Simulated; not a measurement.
PBE against PBE0 for [H6NSi2]−. Each level is taken at its own relaxed geometries (where no basis is named, def2-TZVPD; DFT functionals carry a dispersion term only where D3 is named).

The structure compared is the lowest at PBE0 among those that both levels reach and that pass the checks made (modes over 15 cm⁻¹, clear bonding, no singlet with degenerate open orbitals and, where defined, T1 under 0.022 for singlets or 0.03 for open shells and <S²> within 0.1 of the pure value). Its geometry at PBE0:

```xyz
9

Si     1.5391    -0.2239     0.0065
N     -0.0040    -0.2297    -0.5565
Si    -1.5401     0.1714    -0.1344
H      2.5370    -0.8023    -0.9728
H      2.1537     1.1266     0.3410
H      1.8230    -1.0191     1.2715
H     -2.1268    -0.5103     1.0921
H     -2.5597    -0.1497    -1.2052
H     -1.8222     1.6371     0.1577
```
Charge -1, spin multiplicity 1.

```csv
quantity,PBE,r2SCAN,B3LYP (VWN5),PBE0,PBE − PBE0
mean N–Si bond of the singlet (Å),1.662,1.646,1.642,1.643,+0.019
mean Si–H bond of the singlet (Å),1.529,1.518,1.515,1.518,+0.010
highest mode of the singlet (cm⁻¹),2023,2078,2081,2088,-65
harmonic zero-point energy of the singlet (kcal/mol),31.71,32.75,32.85,32.85,-1.14
```

Singlets are unrestricted at PBE, r2SCAN, B3LYP (VWN5), PBE0. Only some starts were tried; other isomers or loose complexes may lie lower. Multiplicity 3 is left out (unconverged or unlike at the two levels, or too high above the lowest end found). Modes are matched by rank, not by symmetry. 

PBE0 is itself an approximate functional, so these are differences between two approximations. Differences are taken before rounding.
Bonds are judged by distance (1.2 times the sum of covalent radii, 1.32 for bridging hydrogen, 1.5 where pieces are held stiffly; atoms across a flat four-ring of two O, N, S or halogen bridges, and doubly bridged s-block atoms, are not joined).
